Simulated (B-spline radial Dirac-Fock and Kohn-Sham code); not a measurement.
# Photoemission from Cm³⁺ at 2270 eV, detector at θ = 30°, φ = 0°

System: Cm³⁺ in the configuration [Rn] 5f7. Calculated with an atomic code on a B-spline grid, using Dirac-Hartree-Slater photoionisation with a Latter tail; cross sections with all multipoles, angular parameters from the dipole term and its interference with E2. Thresholds are orbital energies of the model. For linearly polarised light dσ/dΩ = σ/(4π) [1 + β P₂(cos θ) + (δ + γ cos²θ) sin θ cos φ], with θ from the polarisation vector and φ the angle between the beam and the projection of the electron momentum on the plane normal to the polarisation. The dipole factor is 1 + βP₂ and the non-dipole term is the rest of the bracket. Open shells are filled statistically over j.

```csv
subshell,threshold (eV),σ (kb),β,γ,δ,dipole factor,non-dipole term,dσ/dΩ (kb/sr)
4s,1690.0,16.2,1.47,1.04,0.006,1.918,+0.392,2.98
4p1/2,1519.3,16.4,1.05,0.80,0.063,1.659,+0.333,2.60
4p3/2,1219.8,64.3,1.14,0.40,0.026,1.715,+0.164,9.62
4d3/2,945.0,90.9,0.95,0.03,0.011,1.595,+0.017,11.7
4d5/2,890.4,132,1.18,-0.01,0.009,1.740,0.000,18.3
4f5/2,527.2,113,1.03,0.16,0.083,1.644,+0.102,15.7
4f7/2,512.3,142,1.03,0.18,0.084,1.646,+0.110,19.9
5s,409.8,5.77,1.61,0.70,0.000,2.004,+0.261,1.04
5p1/2,340.3,5.78,1.52,0.55,-0.013,1.952,+0.200,0.989
5p3/2,264.9,17.9,1.43,0.23,-0.006,1.895,+0.082,2.81
5d3/2,161.7,19.0,1.23,-0.03,0.005,1.766,-0.009,2.66
5d5/2,150.3,27.0,1.38,-0.04,0.006,1.863,-0.014,3.97
5f5/2,38.50,5.57,1.12,0.23,0.077,1.702,+0.126,0.810
5f7/2,36.90,6.86,1.12,0.25,0.078,1.697,+0.133,1.00
6s,85.91,1.30,1.63,0.63,-0.001,2.021,+0.237,0.233
6p1/2,64.68,1.12,1.58,0.47,-0.016,1.987,+0.170,0.193
6p3/2,51.63,3.03,1.47,0.19,-0.008,1.921,+0.068,0.480
```
